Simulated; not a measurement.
One start relaxed at several levels (unnamed code in def2-SVP; PBE unrestricted, r2SCAN unrestricted, PBE0 unrestricted): Si(Ph)(OMe)3, multiplicity 1.

```xyz
27

C     -1.0304     1.4582     2.4362
O     -1.3934     1.3972     1.0878
Si    -0.9073     0.2243     0.0479
O     -1.5205    -1.2499     0.4363
C     -2.8565    -1.5659     0.6043
O     -1.6238     0.8803    -1.2839
C     -1.5363     0.4054    -2.5904
C      0.9298    -0.0270    -0.1123
C      1.5744    -1.2578     0.1008
C      2.9264    -1.3955     0.0101
C      3.6823    -0.2799    -0.3122
C      3.1227     0.9640    -0.4828
C      1.7054     1.0603    -0.3815
H      0.0278     1.5291     2.6195
H     -1.5444     2.2995     2.8875
H     -1.3844     0.5260     2.9743
H     -3.2843    -0.9995     1.4374
H     -2.9057    -2.5963     0.8174
H     -3.4616    -1.3277    -0.2821
H     -1.9541    -0.5906    -2.6222
H     -2.1638     1.0094    -3.2523
H     -0.5028     0.4318    -2.9328
H      0.9487    -2.0811     0.3647
H      3.4398    -2.3545     0.1346
H      4.8098    -0.3214    -0.4306
H      3.6605     1.8560    -0.7285
H      1.2418     2.0055    -0.5473
```
Charge 0, spin multiplicity 1.

Bonds are judged by distance (1.2 times the sum of covalent radii, 1.32 for bridging hydrogen, 1.5 where pieces are held stiffly; atoms across a flat four-ring of two O, N, S or halogen bridges, and doubly bridged s-block atoms, are not joined).

```json
[
 {"level": "PBE", "first stationary point": "very flat minimum (lowest mode 19 cm⁻¹; its symmetry is not resolved)", "lowering from it (kcal/mol)": "0.0", "final structure": "same bonds, tetrahedral", "point group": "C1", "C–C bonds (Å)": "1.404 to 1.415", "C–O bonds (Å)": "1.414 to 1.418", "C–Si bonds (Å)": "1.871", "lowest mode (cm⁻¹)": "19", "rough cost (core-s, shared machine)": "3000"},
 {"level": "r2SCAN", "first stationary point": "not proven a minimum (small imaginary modes left: 8i cm⁻¹)", "lowering from it (kcal/mol)": "0.0", "final structure": "same bonds, tetrahedral", "point group": "C1", "C–C bonds (Å)": "1.397 to 1.410", "C–O bonds (Å)": "1.411 to 1.414", "C–Si bonds (Å)": "1.858", "lowest mode (cm⁻¹)": "8i", "rough cost (core-s, shared machine)": "5000"},
 {"level": "PBE0", "first stationary point": "not proven a minimum (small imaginary modes left: 10i cm⁻¹)", "lowering from it (kcal/mol)": "0.0", "final structure": "same bonds, tetrahedral", "point group": "C1", "C–C bonds (Å)": "?", "C–O bonds (Å)": "?", "C–Si bonds (Å)": "?", "lowest mode (cm⁻¹)": "10i", "rough cost (core-s, shared machine)": "8000"}
]
```

Q: Estimate the withheld PBE0 entries.

A: 
- PBE0, C–C bonds (Å): 1.394 to 1.405
- PBE0, C–O bonds (Å): 1.400 to 1.403
- PBE0, C–Si bonds (Å): 1.861

No other multiplicity that converged ends lower. At the end point <S²> = 0.00.
